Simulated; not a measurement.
Gas-phase electronic energies from the program, PBE0-D4/def2-TZVP geometries. CCSD(T)/CBS is the MP2 limit (def2-TZVPP, def2-QZVPP) plus CCSD(T) − MP2 in def2-TZVPP, frozen cores. DFT in def2-TZVPP. B3LYP here is the variant with VWN-RPA as its local correlation; programs differ in this. For Br, Ga outer-core shells are correlated without core-valence functions, which leaves a few kJ/mol of doubt a bond. Scalar relativity is left out up to krypton. One conformer a species, not always the lowest.

Reaction (redistribution): `C=N[SiH](O)[GaH2]` + `ClBBr` → `C=N[SiH](O)Br` + `Cl[BH][GaH2]`

| level | ΔE (kJ/mol) | difference from CCSD(T)/CBS |
| --- | --- | --- |
| PBE-D4 | -0.6 | 11.9 |
| r2SCAN-D4 | -9.5 | 3.0 |
| PBE0-D4 | -5.8 | 6.7 |
| B3LYP-D4 | -6.6 | 5.9 |
| ωB97X-V | -11.6 | 0.9 |
| ωB97M-V | -12.7 | -0.2 |
| B2PLYP | -8.6 | 3.9 |
| PBE | -1.4 | 11.1 |
| r2SCAN | -9.7 | 2.8 |
| PBE0 | -6.6 | 5.9 |
| B3LYP | -7.8 | 4.7 |
| HF/def2-TZVPP | -21.6 | -9.1 |
| MP2/def2-TZVPP | -8.3 | 4.2 |
| SCS-MP2/def2-TZVPP | -9.3 | 3.2 |
| CCSD/def2-TZVPP | -9.9 | 2.6 |
| CCSD(T)/def2-TZVPP | -7.4 | 5.1 |
| HF/def2-QZVPP | -22.5 | -10.0 |
| MP2/def2-QZVPP | -11.5 | 1.0 |
| SCS-MP2/def2-QZVPP | -12.4 | 0.1 |
| HF/CBS(def2) | -22.6 | -10.1 |
| MP2/CBS(def2) | -13.4 | -0.9 |
| CCSD/CBS(def2) | -14.9 | -2.4 |
| CCSD(T)/CBS | -12.5 | 0 |

Largest T1 diagnostic among the species: 0.014.

In def2-TZVPP, CCSD(T) changes the Hartree–Fock value by +14.1 kJ/mol (the triples alone add +2.4 kJ/mol) and MP2 changes it by +13.2 kJ/mol. From PBE to PBE0 (25 % exact exchange), in def2-TZVPP and without D4, ΔE moves by −5.2 kJ/mol.

CCSD(T)/CBS has its own doubt, a few kJ/mol and more with outer-core shells, so smaller differences from it don't rank the levels.

Wall times of runs on species here (4 to 11 atoms): PBE-D4/def2-TZVPP single point (4 runs), 1.2 to 4.7 s each on 2 to 4 threads; r2SCAN-D4/def2-TZVPP single point (4 runs), 2.5 to 8.5 s each on 2 to 4 threads; wB97M-V/def2-TZVPP single point (4 runs), 5 to 22 s each on 2 to 4 threads; PBE0-D4/def2-TZVP vibrational analysis (3 runs), 21 s to 2.2 min each on 2 threads, plus one NVIDIA H100 GPU for one of the runs. They ran on AMD EPYC 7R13 or Arm Neoverse V1 (where recorded). Some hosts and some GPUs were shared, so the times are rough. The program was a development build.
